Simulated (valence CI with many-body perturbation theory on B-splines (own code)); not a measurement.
## Ds78+: key properties

Calculated by relativistic CI+MBPT: four valence electrons over a frozen Dirac-Fock core [Ar] 3d10, a basis of 11 s, 11 p, 9 d, 7 f, 5 g, 2 h, 1 i functions for each j, with the one-electron correlation potential Σ1, the two-electron term Σ2, the three-electron term Σ3, Breit, model QED; selected CI, second order for the rest (own B-spline code, finite nucleus).

The last digits are not significant, and no measured levels were compared; by estimate large intervals hold to a few tenths of a per cent, small ones and those within an open d or f shell to about a per cent.

Levels are named by their leading jj configuration (3d3/2^4 stands for four electrons in 3d with j = 3/2), which in mixed levels can hold well under half, so a name can repeat and another be missing.

Rates and lifetimes use the calculated energies. Strong lines usually hold to 10 to 20 %, long lifetimes can be off by a factor of two.

(1) What is the ground level?

(2) Name the longest-lived excited levels whose lifetime is computed, and their main decay.

(3) What is the ionisation energy?

(4) What are the static dipole polarisabilities of the lowest levels?

(5) How well does LS coupling describe the low levels?

(6) Where does the other parity begin?

## Answers

(1) (4s^2 4p1/2^2) J=0, composition 67 % 4s²4p² ³P + 33 % 4s²4p² ¹S.

(2) (4s^2 4p1/2 4p3/2) J=2 at 62.97 Ry lives 1.20 ns, mostly by E2 to (4s^2 4p1/2^2) J=0; (4s^2 4p1/2 4p3/2) J=1 at 62.47 Ry lives 302 ps, mostly by M1 to (4s^2 4p1/2^2) J=0.

(3) 7237.3 eV; NIST lists 7230 ± 120 eV (theoretical).

(4) (4s^2 4p1/2^2) J=0 0.00223 bohr³, of which the core gives 0.000295.

(5) Among the lowest 20 levels the leading LS term, summed over configurations, holds 54 % on average. For single configurations the figures are 53 % in LS and 99 % in jj coupling. Terms mix most in the J = 2 level at 112.24 Ry, where the leading one holds 26 %.

(6) At (4s 4p1/2^2 4p3/2) J=2, 77.52 Ry.

Time and hardware: the run behind this took 3 min (wall time) on one thread of Arm Neoverse V2. The host was shared, so the time is rough.
